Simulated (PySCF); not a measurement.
Isomers of C2H7BO. Gas-phase values, no solvent. One relaxed conformer stands for each flexible species; it need not be the lowest. Strings in code marks are SMILES.

The HOMO from two functionals at the same geometries (PBE0-D4/def2-TZVP), both in PySCF: PBE-D3(BJ)/def2-TZVP and PBE0-D4/def2-TZVP. 

```json
[
 {"species": "`B[C@@H](C)O`", "PBE0-D4/def2-TZVP (eV)": "-7.76"},
 {"species": "`BCOC`", "PBE0-D4/def2-TZVP (eV)": "-7.53"},
 {"species": "`CB(C)O` (C–B–O–H torsion 2°)", "PBE0-D4/def2-TZVP (eV)": "-8.41"},
 {"species": "`BOCC` (B–O–C–C torsion 115°)", "PBE0-D4/def2-TZVP (eV)": "-8.52"},
 {"species": "`C(BO)C` (C–C–B–O torsion 0°, C–B–O–H torsion 0°)", "PBE0-D4/def2-TZVP (eV)": "-8.34"},
 {"species": "`CBOC` (C–B–O–C torsion 180°)", "PBE0-D4/def2-TZVP (eV)": "-8.37"}
]
```

Q: What does PBE-D3(BJ)/def2-TZVP give for each?

A: 
- `B[C@@H](C)O`: -6.14
- `BCOC`: -5.96
- `CB(C)O` (C–B–O–H torsion 2°): -6.96
- `BOCC` (B–O–C–C torsion 115°): -7.04
- `C(BO)C` (C–C–B–O torsion 0°, C–B–O–H torsion 0°): -6.91
- `CBOC` (C–B–O–C torsion 180°): -6.90
Over these rows, drawn at random from the members with no instability flagged (it was tested for open shells, ions and some series alone), PBE minus PBE0-D4: mean +1.50 eV, from +1.43 eV to +1.62 eV.
